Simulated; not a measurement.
Polarisabilities and homonuclear dispersion coefficients (atomic units). Code: a radial shooting solver on a logarithmic mesh with Libxc functionals. Model: scalar-relativistic Kohn-Sham, exchange-only LDA, spin-polarised, spherical densities, finite nucleus; open shells are filled with parallel spins first (spin-orbit coupling, left out, can overturn this in heavy ions); Fermi nuclear charge, rms radius of each element as measured or else 0.836 A^(1/3) + 0.57 fm. Response by self-consistent Sternheimer equations with the Hartree and adiabatic exchange-only LDA kernel, the relativistic mass of each level held fixed and spin-orbit coupling left out. For heavy and open-shell atoms this level of theory can miss by tens of per cent. "Uncoupled" leaves out the induced potential. Quadrupole and octupole values are given only where no p, d or f shell is open.

species  configuration  alpha1 (bohr^3)  alpha1, uncoupled  alpha2 (bohr^5)  alpha3 (bohr^7)     C6       C8  recommended alpha1
Bi3+              [Hg]            9.536              18.42            26.48            173.8  58.72    927.6                   -
Pu+       [Rn] 5f6 7s1            65.63              144.3                -                -      -        -                   -
Cs            [Xe] 6s1            422.8              525.3            15390           616300   7387  1447000       400.9 +/- 0.7
Li            [He] 2s1            152.4              184.1             2090            64000   1260   110800  164.113 +/- 0.0005
Mg+           [Ne] 3s1            31.66              37.54            179.3             1966  133.1     4824                   -

Recommended values: Schwerdtfeger and Nagle, table of static dipole polarisabilities (2023 update), measured or computed.

Timing: 5 timed runs behind this took 0.26 to 4.5 s of wall time each (median 3 s), on one thread (processor not recorded).
